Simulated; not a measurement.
Values are calculated unless marked as measured or tabulated.
Coulomb parameter of the 5f shell of the curium ion Cm3+ in the model configuration [Rn] 5f5.5 7s1.5, as a second difference U = [E(n + 0.5) + E(n - 0.5) - 2 E(n)] / (0.5)^2 with all orbitals relaxed. "Bare": the charge of the atom changes with n. "Screened": the 7s shell takes up the change at fixed total charge, which measures U(5f,5f) + U(7s,7s) - 2 U(5f,7s). Code: a radial shooting solver on a logarithmic mesh with Libxc functionals. Model: scalar-relativistic Kohn-Sham, r2SCAN, spin-unpolarised, spherical densities, finite nucleus; meta-GGA in the generalised Kohn-Sham scheme; Fermi nuclear charge, rms radius 5.8153 fm.

case              configuration  E - E(n) (eV)
start          [Rn] 5f5.5 7s1.5          0.000
bare +0.5        [Rn] 5f6 7s1.5        -18.153
bare -0.5        [Rn] 5f5 7s1.5         22.054
screened +0.5      [Rn] 5f6 7s1         -6.565
screened -0.5      [Rn] 5f5 7s2          7.666

U(bare) = 15.604 eV, U(screened by 7s) = 4.404 eV, against the Slater integral F0(5f,5f) = 21.786 eV with frozen orbitals.

Cost: 5 timed runs behind this took 0.2 to 0.22 s of wall time each (median 0.22 s), on one thread of Arm Neoverse N1. The hosts were shared with other jobs.
